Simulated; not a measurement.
Values are calculated unless marked as measured or tabulated.
Cl, 17 electrons, occupied as [Ne] 3s2 3p5 (the NIST ground configuration). Level of theory: scalar-relativistic Kohn-Sham, PBEsol, spin-unpolarised, spherical densities, finite nucleus; Fermi nuclear charge, rms radius 3.3654 fm (a radial shooting solver on a logarithmic mesh with Libxc functionals).

Unscreened Slater integrals over Kohn-Sham orbitals (eV).

F0(3p,3p): 13.439
F2(3p,3p): 6.6201
F0(3p,3s): 14.569
G1(3p,3s): 9.4579
F0(3p,2p): 18.624
F2(3p,2p): 2.9531
G0(3p,2p): 1.1509
G2(3p,2p): 1.1489
F0(3p,2s): 18.419
G1(3p,2s): 0.88099
F0(3s,3s): 15.996
F0(3s,2p): 21.422
G1(3s,2p): 1.5402
F0(3s,2s): 21.227
G0(3s,2s): 1.2337
F0(2p,2p): 61.290
F2(2p,2p): 28.427
F0(2p,2s): 57.766
G1(2p,2s): 34.119
F0(2s,2s): 55.441

Derived for the open shells (J is the average intra-shell exchange parameter used in DFT+U). 3p: J = F2/5 = 1.324 eV.

Timing: the calculation behind this took 0.06 s of wall time on one thread (processor not recorded).
